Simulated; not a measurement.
Rf, 104 electrons, occupied as [Rn] 5f14 6d2 7s1 7p1 (not the ground configuration).

Method: scalar-relativistic Kohn-Sham, r2SCAN, spin-polarised, spherical densities, finite nucleus; open shells are filled with parallel spins first (spin-orbit coupling, left out, can overturn this in heavy ions); meta-GGA in the generalised Kohn-Sham scheme; Fermi nuclear charge, rms radius 5.95 fm (estimated from 0.836 A^(1/3) + 0.57 fm); computed with a radial shooting solver on a logarithmic mesh with Libxc functionals.

Energy parts (eV):
| part | energy |
|---|---|
| total | -1046700.20 |
| kinetic | 1309236.89 |
| electron-nucleus | -2721549.22 |
| Hartree | 381737.21 |
| exchange-correlation | -16125.09 |

Orbitals (lengths in bohr, moments of r in powers of bohr; <r^-3> diverges for s and p1/2):
orbital  occ.  eigenvalue (eV)  <r^-3>      <r^2>
1s up       1        -157810.2       -  0.0001811
1s down     1        -157810.1       -  0.0001811
2s up       1        -31053.67       -   0.002659
2s down     1        -31053.62       -   0.002659
2p up       3        -24465.69   81720   0.002577
2p down     3        -24465.64   81720   0.002577
3s down     1        -8156.534       -    0.01712
3s up       1        -8156.531       -    0.01712
3p down     3        -6371.757   20870    0.01948
3p up       3        -6371.755   20870    0.01948
3d up       5        -5108.355    2027    0.01647
3d down     5        -5108.336    2027    0.01647
4s up       1        -2233.205       -    0.07708
4s down     1        -2233.170       -    0.07708
4p up       3        -1652.179    5853    0.09362
4p down     3        -1652.149    5852    0.09362
4d up       5        -1168.264   530.7     0.1011
4d down     5        -1168.226   530.8     0.1011
4f up       7        -692.4947   123.2    0.09411
4f down     7        -692.4621   123.2    0.09410
5s up       1        -530.9869       -     0.3105
5s down     1        -530.9039       -     0.3105
5p up       3        -343.7064    1540     0.4049
5p down     3        -343.6510    1539     0.4050
5d up       5        -174.3251   119.7     0.5382
5d down     5        -174.2763   119.6     0.5380
6s up       1         -80.3679       -      1.473
6s down     1         -80.0214       -      1.460
6p up       3         -36.3362   236.5      2.427
6p down     3         -35.3812   244.5      2.347
5f up       7         -19.4836   16.33      1.076
5f down     7         -19.2213   16.50      1.050
7s up       1          -7.9447       -      11.61
6d up       2          -4.0820   6.239      8.595
7p up       1          -2.3613   17.12      25.55

The highest occupied level is 7p up at -2.361 eV. The spin density at the nucleus is 492.0 e/bohr^3 (1s 2.0, 2s -1.6, 3s 2.4, 4s 2.2, 5s 3.2, 6s -45.7, 7s 529.5). Summed over all electrons, <r^2> = 98.30 bohr^2, which gives a Langevin (diamagnetic) susceptibility term of -77.9 x 10^-6 cm^3/mol. The electron density at the nucleus is 1.95e+07 e/bohr^3 (large components only). The density falls to 0.001 e/bohr^3 at r = 5.22 bohr.

Time and hardware: the calculation behind this took 0.45 s on one thread of Arm Neoverse N1. The host was shared, so the time is rough.
